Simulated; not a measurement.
Exchange energies: the exact (Fock) value of the Kohn-Sham orbitals and density-functional approximations, in hartree. Species: Cr9+ [Ne] 3s2 3p3; Ba [Xe] 6s2; Bi [Hg] 6p3; Hs+ [Rn] 5f14 6d5 7s2. Method: non-relativistic Kohn-Sham, exchange-only LDA, spin-polarised, spherical densities, point nucleus; computed with a radial shooting solver on a logarithmic mesh with Libxc functionals. Every spin shell is full or empty, so the densities are truly spherical. Functionals are evaluated on that one density, not self-consistently.

\begin{tabular}{lrrrr}
functional & Cr9+ & Ba & Bi & Hs+ \\ \hline
exact & -41.6229 & -188.909 & -365.945 & -560.906 \\
LDA & -38.525 & -180.15 & -352.23 & -542.30 \\
PBEsol & -40.255 & -184.80 & -359.43 & -551.97 \\
revPBE & -41.559 & -188.36 & -364.95 & -559.41 \\
PW86 & -41.779 & -188.47 & -364.42 & -558.16 \\
OPTX & -41.723 & -191.43 & -372.98 & -573.44 \\
AM05 & -38.900 & -180.70 & -352.92 & -543.13 \\
B86b & -41.651 & -188.90 & -365.89 & -560.73 \\
G96 & -41.697 & -189.60 & -367.60 & -563.55 \\
APBE & -41.846 & -189.47 & -366.77 & -561.91 \\
TPSS & -41.684 & -188.29 & -364.30 & -558.10 \\
revTPSS & -41.379 & -187.15 & -362.61 & -555.95 \\
SCAN & -41.730 & -189.16 & -366.09 & -560.71 \\
r2SCAN & -41.604 & -188.64 & -365.23 & -559.48 \\
Tao-Mo & -41.502 & -187.35 & -362.85 & -556.26 \\
TASK & -40.398 & -184.72 & -359.37 & -551.82 \\
\end{tabular}

Time and hardware: 4 timed runs behind this needed 0.11 to 0.37 s of wall time each, on one thread (processor not recorded).
